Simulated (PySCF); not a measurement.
Electrostatic solvation of a mixed set.

All values: PBE0/pcSseg-1 (PySCF, non-relativistic), each on one gas-phase PBE0-D3(BJ)/def2-SVP geometry that isn't relaxed in the solvent. The solvent is an IEF-PCM continuum (cavity from Bondi-type radii × 1.2). Only the electrostatic response of the medium enters.

**Question.** Order them by E(solvent) − E(gas) in chloroform (ε = 4.711), most negative first (kJ/mol).
A. `[BH2:1][CH2:2][BH:3][N:4]([CH3:5])[CH3:6]` with H–B1–C2–B3 -81° and 94°, B1–C2–B3–N4 -83°
B. `[CH3:1][C:2]1=[CH:3][P:4]1[CH2:5][CH2:6][C:7]([F:8])([F:9])[F:10]` with C3–P4–C5–C6 66°, P4–C5–C6–C7 179°
C. `[CH3:1][C:2]#[C:3][P:4]([CH3:5])[CH2:6][C:7]([F:8])([F:9])[F:10]` with C3–P4–C6–C7 -178°
D. `[CH3:1][C:2]1=[CH:3][CH2:4][CH2:5][P:6]1[C:7]([F:8])([F:9])[F:10]` with C2–C3–C4–C5 -13°, C3–C4–C5–P6 17°, C4–C5–P6–C7 84°, C1–C2–P6–C5 -173°
E. `[CH3:1][BH:2][CH2:3][BH:4][NH:5][CH3:6]` with C1–B2–C3–B4 -85°, B2–C3–B4–N5 -92°, C3–B4–N5–C6 179°
F. `[BH2:1][N:2]([BH2:3])[CH:4]([CH3:5])[CH3:6]` with B1–N2–C4–C5 118°

**Answer.** C (-16.5), B (-13.9), D (-10.3), E (-7.9), A (-6.0), F (-3.5).

| SMILES | charge | ΔE (kJ/mol) | polarisation term (kJ/mol) | HOMO shift (eV) | dipole gas (D) | dipole solvent (D) | atoms |
| --- | --- | --- | --- | --- | --- | --- | --- |
| CC#CP(C)CC(F)(F)F | 0 | -16.5 | -18.0 | +0.01 | 3.56 | 4.12 | 18 |
| CC1=CP1CCC(F)(F)F | 0 | -13.9 | -15.2 | +0.10 | 2.91 | 3.25 | 18 |
| CC1=CCCP1C(F)(F)F | 0 | -10.3 | -11.3 | +0.08 | 2.67 | 3.21 | 18 |
| CBCBNC | 0 | -7.9 | -8.6 | +0.11 | 1.75 | 2.06 | 17 |
| BCBN(C)C | 0 | -6.0 | -6.7 | +0.13 | 2.33 | 2.81 | 17 |
| BN(B)C(C)C | 0 | -3.5 | -3.9 | +0.10 | 1.72 | 2.05 | 17 |

Over the 6 neutral species the correlation coefficient of ΔE with the squared gas-phase dipole is -0.92. The polarisation term is half the interaction of the solute with the induced surface charges.

Cost: 12 timed runs behind this (PBE0/pcSseg-1 NMR shielding; inputs of 17 to 18 atoms) took 13 to 66 s of wall time each (median 25 s), on one thread of various Arm Neoverse and Intel Xeon processors. The hosts were shared with other jobs.
